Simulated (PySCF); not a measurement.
Compound: C8H8F (doublet state).
Structure used (GFN2-xTB), in Å, numbered top down from 1:
```xyz
17
C8H8F angstrom
C     -3.791    0.273    0.219
C     -2.633   -0.062    0.190
C     -1.298   -0.473    0.157
C     -1.033   -1.944    0.176
C     -0.312    0.497    0.110
C      1.062    0.321    0.072
F      1.573   -0.935    0.077
C      2.009    1.376    0.026
C      3.341    1.199   -0.009
H     -4.797    0.571    0.244
H     -0.480   -2.244   -0.714
H     -0.423   -2.211    1.039
H     -1.967   -2.500    0.217
H     -0.639    1.528    0.101
H      1.589    2.372    0.022
H      4.019    2.033   -0.042
H      3.773    0.213   -0.005
```

The hyperfine couplings belong to this conformer and change with its torsions.

The species is `C#C[C](C)/C=C(\F)C=C` [radical].

Computed with PySCF 2.14.0, UKS B3LYP, pcH-1 on C F H, non-relativistic, mean-field spin-orbit, GIAO. Isolated species at its GFN2-xTB geometry (one conformer only). Couplings are sensitive to structure, and on GFN2-xTB geometries they can be far from those on DFT ones. Stability of the SCF solution: not tested. ⟨S²⟩ is 0.794 where a pure state has 0.75.

(1) Where do the isotropic ENDOR lines of C6, C3, C2, C5, C8, C9, C1, F7, H11/H12/H13 and H16 fall at 3360.1 mT, to first order?

(2) Which pairs are centred on the nuclear Larmor frequency, and which on half the coupling?

(3) At what field would the lower line of C1 fall to zero frequency?

Results:

(1) For S = 1/2 in fast tumbling each set of equivalent nuclei gives two lines, ν± = |νn ± a/2| to first order, with νn = g_N μN B/h and μN/h = 7.62259 MHz/T.

| nuclei | isotope | g_N | νn (MHz) | a_iso (MHz) | lower line (MHz) | upper line (MHz) |
| --- | --- | --- | --- | --- | --- | --- |
| C6 | 13C | 1.4048 | 35.98 | 48.11 | 11.93 | 60.04 |
| C3 | 13C | 1.4048 | 35.98 | 44.44 | 13.76 | 58.20 |
| C2 | 13C | 1.4048 | 35.98 | -40.59 | 15.69 | 56.27 |
| C5 | 13C | 1.4048 | 35.98 | -39.94 | 16.01 | 55.95 |
| C8 | 13C | 1.4048 | 35.98 | -31.93 | 20.02 | 51.95 |
| C9 | 13C | 1.4048 | 35.98 | 30.42 | 20.77 | 51.19 |
| C1 | 13C | 1.4048 | 35.98 | 23.88 | 24.04 | 47.92 |
| F7 | 19F | 5.2577 | 134.66 | 59.95 | 104.69 | 164.64 |
| H11/H12/H13 | 1H | 5.5857 | 143.06 | 33.35 | 126.39 | 159.74 |
| H16 | 1H | 5.5857 | 143.06 | -23.94 | 131.09 | 155.04 |

The rows for 13C, of low natural abundance, apply to labelled samples.

(2) Centred on νn, since |a| < 2νn: C6, C3, C2, C5, C8, C9, C1, F7, H11/H12/H13 and H16. No pair has |a| > 2νn.

(3) Where νn = |a|/2, that is B = 11.94 MHz/(1.4048 × 7.62259 MHz/T) = 1110 mT, as far as first order holds there.

Couplings of abundant isotopes left out: H17 (-23.1 MHz), H10 (-22.8 MHz), H14 (10.2 MHz) and H15 (7.7 MHz).

Nuclei that the bonding pattern makes equivalent are averaged, as if the motion that swaps them (rotation, inversion, ring flip) were fast. The three 1H nuclei of mean +33.3 MHz run from 1.3 to 49.5 MHz in the frozen geometry.

On Arm Neoverse V2, one thread (shared host), this took 90 s of wall time (with the writing of density and orbital grids) and 0.98 GiB of memory at its peak.
